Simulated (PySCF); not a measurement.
# PBE0 on Am⁺ (americium, charge +1)

Configuration: [Rn] 5f7 7s1, high-spin 9S determinant. Computed with PySCF 2.14 in cc-pVTZ-X2C, with the spin-free X2C one-electron Hamiltonian (Gaussian nucleus).

```json
{
 "Total energy": "-30393.01 hartree",
 "One-electron energy": "-41194.48 hartree",
 "Hartree (Coulomb) energy": "11317.98 hartree",
 "Exchange-correlation energy": "-516.51 hartree",
 "⟨S²⟩": "20.0032",
 "⟨L²⟩": "0.000",
 "Sum of ⟨r⟩": "53.48 bohr",
 "Sum of ⟨r²⟩": "72.04 bohr²",
 "Langevin diamagnetic susceptibility": "-57.1 ×10⁻⁶ cm³/mol",
 "Time after the integrals": "10 s of wall time on 2 threads of Neoverse-V1 (shared host)"
}
```

```json
{"shell": "1s α", "electrons": "1", "mean orbital energy (hartree)": "-4592.98642", "rms radius, mean of both spins (bohr)": "0.0145"}
{"shell": "1s β", "electrons": "1", "mean orbital energy (hartree)": "-4592.98578", "rms radius, mean of both spins (bohr)": "0.0145"}
{"shell": "2s α", "electrons": "1", "mean orbital energy (hartree)": "-871.00446", "rms radius, mean of both spins (bohr)": "0.0589"}
{"shell": "2s β", "electrons": "1", "mean orbital energy (hartree)": "-871.00328", "rms radius, mean of both spins (bohr)": "0.0589"}
{"shell": "2p α", "electrons": "3", "mean orbital energy (hartree)": "-722.66480", "rms radius, mean of both spins (bohr)": "0.0560"}
{"shell": "2p β", "electrons": "3", "mean orbital energy (hartree)": "-722.66385", "rms radius, mean of both spins (bohr)": "0.0560"}
{"shell": "3s α", "electrons": "1", "mean orbital energy (hartree)": "-223.22398", "rms radius, mean of both spins (bohr)": "0.150"}
{"shell": "3s β", "electrons": "1", "mean orbital energy (hartree)": "-223.19234", "rms radius, mean of both spins (bohr)": "0.150"}
{"shell": "3p α", "electrons": "3", "mean orbital energy (hartree)": "-182.01497", "rms radius, mean of both spins (bohr)": "0.156"}
{"shell": "3p β", "electrons": "3", "mean orbital energy (hartree)": "-181.98075", "rms radius, mean of both spins (bohr)": "0.156"}
{"shell": "3d α", "electrons": "5", "mean orbital energy (hartree)": "-144.97713", "rms radius, mean of both spins (bohr)": "0.144"}
{"shell": "3d β", "electrons": "5", "mean orbital energy (hartree)": "-144.94587", "rms radius, mean of both spins (bohr)": "0.144"}
{"shell": "4s α", "electrons": "1", "mean orbital energy (hartree)": "-58.50870", "rms radius, mean of both spins (bohr)": "0.323"}
{"shell": "4s β", "electrons": "1", "mean orbital energy (hartree)": "-58.48782", "rms radius, mean of both spins (bohr)": "0.323"}
{"shell": "4p α", "electrons": "3", "mean orbital energy (hartree)": "-44.91136", "rms radius, mean of both spins (bohr)": "0.349"}
{"shell": "4p β", "electrons": "3", "mean orbital energy (hartree)": "-44.89348", "rms radius, mean of both spins (bohr)": "0.349"}
{"shell": "4d α", "electrons": "5", "mean orbital energy (hartree)": "-30.92062", "rms radius, mean of both spins (bohr)": "0.365"}
{"shell": "4d β", "electrons": "5", "mean orbital energy (hartree)": "-30.90054", "rms radius, mean of both spins (bohr)": "0.365"}
{"shell": "4f α", "electrons": "7", "mean orbital energy (hartree)": "-16.73239", "rms radius, mean of both spins (bohr)": "0.361"}
{"shell": "4f β", "electrons": "7", "mean orbital energy (hartree)": "-16.69375", "rms radius, mean of both spins (bohr)": "0.361"}
{"shell": "5s α", "electrons": "1", "mean orbital energy (hartree)": "-13.46992", "rms radius, mean of both spins (bohr)": "0.665"}
{"shell": "5s β", "electrons": "1", "mean orbital energy (hartree)": "-13.36105", "rms radius, mean of both spins (bohr)": "0.665"}
{"shell": "5p α", "electrons": "3", "mean orbital energy (hartree)": "-9.16539", "rms radius, mean of both spins (bohr)": "0.747"}
{"shell": "5p β", "electrons": "3", "mean orbital energy (hartree)": "-9.01913", "rms radius, mean of both spins (bohr)": "0.747"}
{"shell": "5d α", "electrons": "5", "mean orbital energy (hartree)": "-4.53171", "rms radius, mean of both spins (bohr)": "0.881"}
{"shell": "5d β", "electrons": "5", "mean orbital energy (hartree)": "-4.32800", "rms radius, mean of both spins (bohr)": "0.881"}
{"shell": "6s α", "electrons": "1", "mean orbital energy (hartree)": "-2.24340", "rms radius, mean of both spins (bohr)": "1.48"}
{"shell": "6s β", "electrons": "1", "mean orbital energy (hartree)": "-2.08214", "rms radius, mean of both spins (bohr)": "1.48"}
{"shell": "6p α", "electrons": "3", "mean orbital energy (hartree)": "-1.18763", "rms radius, mean of both spins (bohr)": "1.85"}
{"shell": "6p β", "electrons": "3", "mean orbital energy (hartree)": "-1.06311", "rms radius, mean of both spins (bohr)": "1.85"}
{"shell": "5f α", "electrons": "7", "mean orbital energy (hartree)": "-0.43254", "rms radius, mean of both spins (bohr)": "1.47"}
{"shell": "7s α", "electrons": "1", "mean orbital energy (hartree)": "-0.36379", "rms radius, mean of both spins (bohr)": "3.95"}
```

Spin-orbit coupling, which splits the p, d and f shells strongly at this Z, is absent.

Densities and radii are taken from the X2C orbitals without a picture-change correction, which distorts them close to the nucleus.
